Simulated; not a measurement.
Geometry optimisation, RHF/def2-SVP.

The input (input.yaml):

```yaml
crystal:
  periodic: [false, false, false]
  atoms:
    - { symbol: B, position_ang: [-0.5201, -1.9207, 0.119] }
    - { symbol: Si, position_ang: [0.363, -0.2777, -0.4663] }
    - { symbol: "N", position_ang: [1.3311, 0.3524, 0.8691] }
    - { symbol: "N", position_ang: [1.4962, -0.6632, -1.858] }
    - { symbol: Se, position_ang: [-1.1454, 1.3074, -1.1225] }
    - { symbol: C, position_ang: [-1.8591, 1.5108, 0.6976] }
    - { symbol: H, position_ang: [-1.2591, -2.4368, -0.6389] }
    - { symbol: H, position_ang: [-0.3925, -2.2596, 1.2027] }
    - { symbol: H, position_ang: [2.0975, -0.3526, 1.1232] }
    - { symbol: H, position_ang: [1.865, 1.196, 0.5464] }
    - { symbol: H, position_ang: [2.1312, -1.346, -1.4848] }
    - { symbol: H, position_ang: [1.9478, 0.211, -2.0932] }
    - { symbol: H, position_ang: [-2.7169, 2.2804, 0.6791] }
    - { symbol: H, position_ang: [-2.3012, 0.5376, 1.06] }
    - { symbol: H, position_ang: [-1.0593, 1.8104, 1.3958] }
basis:
  gaussian: { orbitals: def2-SVP }
hamiltonian:
  xc: hf
relax:
  f_tol: 0.015
  max_steps: 40
```

Run as:

```bash
$ dft run input.yaml --threads 2 --pin off --max-ram 3072MiB --backend cpu --events-out ev --progress --plain --runs-dir out
```

Question: Where does it end, and by what steps?

Answer: The run was cut off at its time limit. After 27 steps the energy has fallen by 0.970 eV; H9 moved furthest, 1.20 Å.

```json
{"step": "0", "energy less start (eV)": "0.0000", "largest force component (eV/Å)": "2.613", "accepted": "yes"}
{"step": "1", "energy less start (eV)": "-0.5110", "largest force component (eV/Å)": "1.512", "accepted": "yes"}
{"step": "2", "energy less start (eV)": "-0.7170", "largest force component (eV/Å)": "0.876", "accepted": "yes"}
{"step": "3", "energy less start (eV)": "-0.7857", "largest force component (eV/Å)": "0.568", "accepted": "yes"}
{"step": "4", "energy less start (eV)": "-0.8586", "largest force component (eV/Å)": "0.487", "accepted": "yes"}
{"step": "5", "energy less start (eV)": "-0.8890", "largest force component (eV/Å)": "0.211", "accepted": "yes"}
{"step": "6", "energy less start (eV)": "-0.8958", "largest force component (eV/Å)": "0.104", "accepted": "yes"}
{"step": "7", "energy less start (eV)": "-0.9030", "largest force component (eV/Å)": "0.151", "accepted": "yes"}
{"step": "8", "energy less start (eV)": "-0.9035", "largest force component (eV/Å)": "0.420", "accepted": "yes"}
{"step": "9", "energy less start (eV)": "-0.9232", "largest force component (eV/Å)": "0.098", "accepted": "yes"}
{"step": "10", "energy less start (eV)": "-0.8883", "largest force component (eV/Å)": "0.630", "accepted": "no"}
{"step": "11", "energy less start (eV)": "-0.9298", "largest force component (eV/Å)": "0.073", "accepted": "yes"}
{"step": "12", "energy less start (eV)": "-0.9331", "largest force component (eV/Å)": "0.156", "accepted": "yes"}
{"step": "13", "energy less start (eV)": "-0.9350", "largest force component (eV/Å)": "0.148", "accepted": "yes"}
{"step": "14", "energy less start (eV)": "-0.9372", "largest force component (eV/Å)": "0.067", "accepted": "yes"}
{"step": "15", "energy less start (eV)": "-0.9400", "largest force component (eV/Å)": "0.213", "accepted": "yes"}
{"step": "16", "energy less start (eV)": "-0.9419", "largest force component (eV/Å)": "0.305", "accepted": "yes"}
{"step": "17", "energy less start (eV)": "-0.9414", "largest force component (eV/Å)": "0.700", "accepted": "no"}
{"step": "18", "energy less start (eV)": "-0.9469", "largest force component (eV/Å)": "0.270", "accepted": "yes"}
{"step": "19", "energy less start (eV)": "-0.9530", "largest force component (eV/Å)": "0.566", "accepted": "yes"}
{"step": "20", "energy less start (eV)": "-0.9614", "largest force component (eV/Å)": "0.267", "accepted": "yes"}
{"step": "21", "energy less start (eV)": "-0.9646", "largest force component (eV/Å)": "0.107", "accepted": "yes"}
{"step": "22", "energy less start (eV)": "-0.9650", "largest force component (eV/Å)": "0.128", "accepted": "yes"}
{"step": "23", "energy less start (eV)": "-0.9576", "largest force component (eV/Å)": "0.237", "accepted": "no"}
{"step": "24", "energy less start (eV)": "-0.9689", "largest force component (eV/Å)": "0.045", "accepted": "yes"}
{"step": "25", "energy less start (eV)": "-0.9686", "largest force component (eV/Å)": "0.135", "accepted": "no"}
{"step": "26", "energy less start (eV)": "-0.9655", "largest force component (eV/Å)": "0.338", "accepted": "no"}
{"step": "27", "energy less start (eV)": "-0.9695", "largest force component (eV/Å)": "0.019", "accepted": "yes"}
```

```xyz
15
Properties=species:S:1:pos:R:3
B -0.358 -2.146 0.103
Si 0.532 -0.418 -0.442
N 1.460 0.196 0.876
N 1.415 -0.477 -1.915
Se -1.249 0.955 -1.033
C -1.764 1.636 0.731
H -0.481 -3.071 -0.652
H -0.864 -2.252 1.189
H 1.203 0.033 1.829
H 2.041 1.007 0.783
H 2.116 -1.170 -2.087
H 1.530 0.329 -2.497
H -2.433 2.476 0.565
H -2.284 0.874 1.305
H -0.886 1.978 1.273
```

Run time: 9 min on 2 threads of Intel(R) Xeon(R) Platinum 8488C (Sapphire Rapids) (shared host), peak memory 0.5 GiB.
